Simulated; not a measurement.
Results of a calculation; reference values are marked as such.
All-electron atom: Lr79+ in [Ar] 3d6 (the NIST ground configuration). Level of theory: non-relativistic Kohn-Sham, LB94 model potential, spin-polarised, spherical densities, point nucleus; open shells are filled with parallel spins first (spin-orbit coupling, left out, can overturn this in heavy ions); relativity is left out, which matters for an element this heavy (a radial shooting solver on a logarithmic mesh with Libxc functionals).

Normalised radial functions P(r) = r R(r), r in bohr:

| r | 2p down | 3d up |
|---|---|---|
| 0.0007532 | 0.0111 | 0.0000 |
| 0.0008425 | 0.0139 | 0.0000 |
| 0.0009424 | 0.0173 | 0.0001 |
| 0.001046 | 0.0211 | 0.0001 |
| 0.00117 | 0.0263 | 0.0001 |
| 0.001298 | 0.0322 | 0.0002 |
| 0.001452 | 0.0399 | 0.0002 |
| 0.001624 | 0.0495 | 0.0003 |
| 0.001802 | 0.0604 | 0.0004 |
| 0.002015 | 0.0747 | 0.0006 |
| 0.002236 | 0.0910 | 0.0008 |
| 0.002501 | 0.1123 | 0.0011 |
| 0.002797 | 0.1383 | 0.0015 |
| 0.003104 | 0.1676 | 0.0020 |
| 0.003472 | 0.2058 | 0.0028 |
| 0.003852 | 0.2485 | 0.0037 |
| 0.004309 | 0.3037 | 0.0051 |
| 0.004819 | 0.3702 | 0.0071 |
| 0.005348 | 0.4436 | 0.0095 |
| 0.005981 | 0.5373 | 0.0130 |
| 0.006637 | 0.6397 | 0.0174 |
| 0.007423 | 0.7688 | 0.0237 |
| 0.008303 | 0.9196 | 0.0322 |
| 0.009213 | 1.0809 | 0.0426 |
| 0.01031 | 1.2792 | 0.0575 |
| 0.01143 | 1.4871 | 0.0756 |
| 0.01279 | 1.7368 | 0.1011 |
| 0.01431 | 2.0122 | 0.1345 |
| 0.01587 | 2.2885 | 0.1744 |
| 0.01775 | 2.6035 | 0.2293 |
| 0.01986 | 2.9294 | 0.2993 |
| 0.02204 | 3.2327 | 0.3805 |
| 0.02465 | 3.5477 | 0.4887 |
| 0.02735 | 3.8157 | 0.6112 |
| 0.03059 | 4.0610 | 0.7697 |
| 0.03421 | 4.2423 | 0.9578 |
| 0.03796 | 4.3370 | 1.1596 |
| 0.04246 | 4.3441 | 1.4048 |
| 0.04712 | 4.2527 | 1.6547 |
| 0.0527 | 4.0445 | 1.9399 |
| 0.05895 | 3.7273 | 2.2298 |
| 0.06541 | 3.3485 | 2.4882 |
| 0.07316 | 2.8737 | 2.7355 |
| 0.08118 | 2.3989 | 2.9166 |
| 0.0908 | 1.8860 | 3.0375 |
| 0.1016 | 1.4063 | 3.0624 |
| 0.1127 | 1.0161 | 2.9879 |
| 0.126 | 0.6725 | 2.8002 |
| 0.1399 | 0.4298 | 2.5346 |
| 0.1564 | 0.2456 | 2.1717 |
| 0.175 | 0.1284 | 1.7621 |
| 0.1942 | 0.0643 | 1.3743 |
| 0.2172 | 0.0274 | 0.9850 |
| 0.241 | 0.0111 | 0.6755 |
| 0.2695 | 0.0037 | 0.4148 |
| 0.3015 | 0.0011 | 0.2317 |
| 0.3345 | 0.0003 | 0.1228 |
| 0.3741 | 0.0001 | 0.0553 |
| 0.4151 | 0.0000 | 0.0235 |
| 0.4643 | 0.0000 | 0.0081 |

2p down: eigenvalue -28108 eV, 0 radial nodes, <r> = 0.0511 bohr, 90 % of the charge inside 0.0822 bohr. 3d up: eigenvalue -10717.1 eV, 0 radial nodes, <r> = 0.117 bohr, 90 % of the charge inside 0.178 bohr.

Time and hardware: the calculation behind this took 0.11 s (wall time) on one thread (processor not recorded).
